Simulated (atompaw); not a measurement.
## PBEsol PAW (atompaw) dataset for Fm, scalar-relativistic all-electron reference.

The input file (atompaw 4.2.0.5):

```
Fm 100
GGA-PBESOL scalarrelativistic loggrid 2001 logderivrange -7 5 301
7 7 6 5 0 0
7 1 0
6 2 0.5
5 3 11.5
0 0 0
c
c
c
c
c
v
v
c
c
c
c
v
v
c
c
c
v
c
v
3
2.65 2.55 2.20 1.55
n
n
y
0.3
n
y
1.3
n
custom polynom2 7 10 vanderbiltortho besselshape
4 0.5 vpsmatchnc
2.30
2.65
2.05
2.65
2.65
2.65
1.35
1.35
PWSCFOUT
UPFDX 0.0125d0 UPFXMIN -7.d0 UPFZMESH 100.d0
END
```

Command:

```bash
atompaw < Fm.input > Fm.log
```

Output (summary file):

```
Completed calculations for Fm (AE)

 Exchange-correlation type: GGA, Perdew-Burke-Ernzerhof modified (PBEsol)

 Radial integration grid is logarithmic
 r0 =   6.9762227E-05 h =   6.9762227E-03   n =      2001 rmax =   8.0000000E+01

 Scalar relativistic calculation

 AEatom converged in 119 iterations
   nz     = 100.00
   delta  =       2.190870904231E-15

 All Electron Orbital energies:
  n  l      occupancy      energy
  1  0      2.0000000E+00 -1.0506764E+04
  2  0      2.0000000E+00 -2.0302812E+03
  3  0      2.0000000E+00 -5.2590997E+02
  4  0      2.0000000E+00 -1.4031540E+02
  5  0      2.0000000E+00 -3.2362913E+01
  6  0      2.0000000E+00 -4.5846567E+00
  7  0      2.0000000E+00 -3.3533429E-01
  2  1      6.0000000E+00 -1.6275264E+03
  3  1      6.0000000E+00 -4.1638262E+02
  4  1      6.0000000E+00 -1.0472346E+02
  5  1      6.0000000E+00 -2.0947676E+01
  6  1      6.0000000E+00 -1.9632519E+00
  7  1      0.0000000E+00 -7.1986651E-02
  3  2      1.0000000E+01 -3.3433248E+02
  4  2      1.0000000E+01 -7.3472112E+01
  5  2      1.0000000E+01 -1.0240940E+01
  6  2      5.0000000E-01 -8.1748219E-02
  4  3      1.4000000E+01 -4.1857370E+01
  5  3      1.1500000E+01 -5.4634949E-01

 Total energy
   Total                    :   -69450.99217289270018

 ---
 Completed calculations for Fm (SC)

 Exchange-correlation type: GGA, Perdew-Burke-Ernzerhof modified (PBEsol)

 Radial integration grid is logarithmic
 r0 =   6.9762227E-05 h =   6.9762227E-03   n =      2001 rmax =   8.0000000E+01

 Scalar relativistic calculation

 SCatom converged in   4 iterations
   nz     = 100.00
   delta  =       1.325561612914E-15

 Valence Electron Orbital energies:
  n  l      occupancy      energy
   6  0      2.0000000E+00 -4.5846567E+00
   7  0      2.0000000E+00 -3.3533429E-01
   6  1      6.0000000E+00 -1.9632519E+00
   7  1      0.0000000E+00 -7.1986651E-02
   6  2      5.0000000E-01 -8.1748219E-02
   5  3      1.1500000E+01 -5.4634949E-01

 Total energy
   Total                    :   -69450.99217289974331
   Valence                  :    -1363.73733048857912

 PAW parameters:
       lmax =            3
         rc =    2.6580814224664318
        irc =         1513
   rc_shape =    2.5669605862860063
    rc_vloc =    2.2017249924691380
    rc_core =    1.5533544931512917
   Vloc: VPS match (norm-conservation) with l= 4;e=   5.0000E-01
   Projector type: improved polynomial pseudization + Vanderbilt ortho.
   Bessel compensation charge shape zeroed at   2.5670E+00

 Number of basis functions     8
 No.   n  nodes  l      Energy         Cp coeff         Occ
  1    6    5    0   -0.4584657E+01  0.3428169E+00  0.2000000E+01
  2    7    6    0   -0.3353343E+00  0.3121732E+01  0.2000000E+01
  3    6    4    1   -0.1963252E+01  0.2342919E+00  0.6000000E+01
  4    7    5    1   -0.7198665E-01  0.4226903E+02  0.0000000E+00
  5    6    3    2   -0.8174822E-01 -0.1092810E+03  0.5000000E+00
  6  999    4    2    0.3000000E+00 -0.1351025E+02  0.0000000E+00
  7    5    1    3   -0.5463495E+00 -0.1281581E+02  0.1150000E+02
  8  999    2    3    0.1300000E+01 -0.8185186E+02  0.0000000E+00

 Eigenvalues of overlap operator (in the basis of projectors):
    1        3.68558446E-01
    2        5.14433190E-01
    3        7.51621754E-01
    4        4.40265291E+00
    5        6.05944571E+02
    6        8.85269788E+03
    7        6.22484109E+04
    8        1.31560872E+06

 Orbital leakage outside PAW augmentation regions
   orb  is_core?  %out_of_sphere
   1 0    T           0.00
   2 0    T           0.00
   3 0    T           0.00
   4 0    T           0.00
   5 0    T           0.00
   6 0    F           0.38
   7 0    F          79.09
   2 1    T           0.00
   3 1    T           0.00
   4 1    T           0.00
   5 1    T           0.00
   6 1    F           4.45
   7 1    F          96.82
   3 2    T          -0.00
   4 2    T           0.00
   5 2    T           0.00
   6 2    F          62.43
   4 3    T           0.00
   5 3    F           1.67

 Summary of PAW energies
   Total valence energy     :  -1363.73729467242401
   Smooth energy            :      9.65081055258511
   One center               :  -1373.38810522500921
   Smooth kinetic           :     65.96100816956790
   Vloc energy              :    -48.40989240358077
   Smooth exch-corr         :    -19.63943632546178
   One-center xc            :  -1065.94281203901073
```

Note: ghost state, extra bound levels that the all-electron valence spectrum of the same l lacks: s at -39.7 eV. A true bound ghost makes a file unfit for plane-wave use.

The run took about 98 s on one core of a shared server CPU.
